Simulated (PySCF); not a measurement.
Al2(mu-F)2(H)4 (Al2F2H4), SMILES [F][AlH2].[F][AlH2] (of the two monomers; the molecule is their bridged dimer), neutral, multiplicity 1.

The structure is a stationary point at ωB97X-D3(BJ)/def2-SVP. The isomer is the one that the SMILES or the coordinates give; other isomers of the formula were not compared.

Two levels are set side by side: TDDFT-PBE/def2-SVPD (PySCF) and TDDFT-M06-2X/def2-SVPD (PySCF). Vertical, same geometry. The lowest singlet is HOMO→LUMO 100 % with PBE and HOMO→LUMO 77 %, HOMO−1→LUMO+2 21 % with the other functional; states are paired by order. Differences are taken from unrounded values.

```tsv
quantity	TDDFT-PBE
lowest singlet excitation (eV)	5.84
lowest triplet excitation (TDA) (eV)	5.57
first bright state (f over 0.05) (eV)	7.58
its oscillator strength	0.11
```

Q: These are the TDDFT-PBE values. What does TDDFT-M06-2X give? (Estimate from the structure and the level; the computed values follow.)

A: 
```json
[
 {"quantity": "lowest singlet excitation (eV)", "TDDFT-M06-2X": "6.71", "TDDFT-PBE minus TDDFT-M06-2X": "-0.87"},
 {"quantity": "lowest triplet excitation (TDA) (eV)", "TDDFT-M06-2X": "6.29", "TDDFT-PBE minus TDDFT-M06-2X": "-0.73"},
 {"quantity": "first bright state (f over 0.05) (eV)", "TDDFT-M06-2X": "7.78", "TDDFT-PBE minus TDDFT-M06-2X": "-0.20"},
 {"quantity": "its oscillator strength", "TDDFT-M06-2X": "0.13", "TDDFT-PBE minus TDDFT-M06-2X": "-0.02"}
]
```

A lower first singlet is the usual sign of a functional without exact exchange. Differences between two approximate levels are no errors against the true value.

Rough cost on one machine, each run with all the roots and properties that it gave: TDDFT-M06-2X against TDDFT-PBE about 20 times.
